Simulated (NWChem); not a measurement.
Molecule: C2H10BP; SMILES of its parts CBC.P

```xyz
14

B      0.4492     0.5781     0.0000
H      1.6741     0.4225     0.0000
C     -0.1228     1.2111     1.3751
H      0.2082     2.2631     1.4266
H      0.2458     0.7272     2.2955
H     -1.2257     1.2320     1.4255
C     -0.1228     1.2111    -1.3751
H      0.2082     2.2631    -1.4266
H     -1.2257     1.2320    -1.4255
H      0.2458     0.7272    -2.2955
P     -0.0275    -1.3511     0.0000
H      0.4480    -2.1304    -1.0840
H     -1.3874    -1.7640     0.0000
H      0.4480    -2.1304     1.0840
```
Atoms are numbered in this order, from 1.

Program: NWChem. Coordinates come from a PBE0/def2-SVP optimisation. Not confirmed as a minimum by frequencies. Level r2SCAN/def2-SVP: energy and gradient on several grids; changes count from the extra-fine grid, which is no exact limit either.

```
grid     size of the energy change (μHa)  largest change of a gradient component (μHa/bohr)  time, medium = 1 (rough)
-------  -------------------------------  -------------------------------------------------  ------------------------
xcoarse                             2000                                               2000                   about 1
coarse                                30                                                300                   about 1
medium                                30                                                100                   about 1
fine                                  20                                               < 30                   about 1
xfine                               < 10                                               < 30                         2
```
